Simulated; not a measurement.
Effect of the nuclear size on neutral lawrencium, [Rn] 5f14 7s2 7p1. All-electron calculation, Dirac Kohn-Sham, PBE, spin-unpolarised, spherical densities, finite nucleus; open shells fill j = l - 1/2 first; Fermi nuclear charge, rms radius 5.95 fm. Program: a radial shooting solver on a logarithmic mesh with Libxc functionals. The rms radius is varied about that value; shifts are against it.

rms radius (fm)  total energy shift (eV)  density at nucleus (e/bohr^3)  1s1/2 shift (meV)  2s1/2 shift (meV)  5p1/2 shift (meV)  6s1/2 shift (meV)  6p1/2 shift (meV)  7s1/2 shift (meV)  7p1/2 shift (meV)
4.8167                              -384                      1.842e+07            -143000             -27200              -52.8              -97.3              -2.07              -6.20               2.02
5.3756                              -196                      1.697e+07             -73100             -14000              -27.1              -49.8              -1.07              -3.17               1.03
5.9465                                 0                      1.574e+07              0.000              0.000              0.000              0.000              0.000              0.000              0.000
6.4163                               165                      1.487e+07              61500              11700               23.0               41.9              0.925               2.67             -0.870
7.2191                               455                      1.362e+07             169000              32300               63.5                115               2.59               7.32              -2.39

Slopes of the eigenvalues against <r^2> in GHz/fm^2, as finite differences over the two radii next to the reference (eigenvalue slopes, not the field-shift constants of lines): 1s1/2 2650000, 2s1/2 506000, 5p1/2 987, 6s1/2 1810, 6p1/2 39.4, 7s1/2 115, 7p1/2 -37.5.

Cost: 5 timed runs behind this took 0.29 to 0.31 s of wall time each (median 0.31 s), on one thread (processor not recorded).
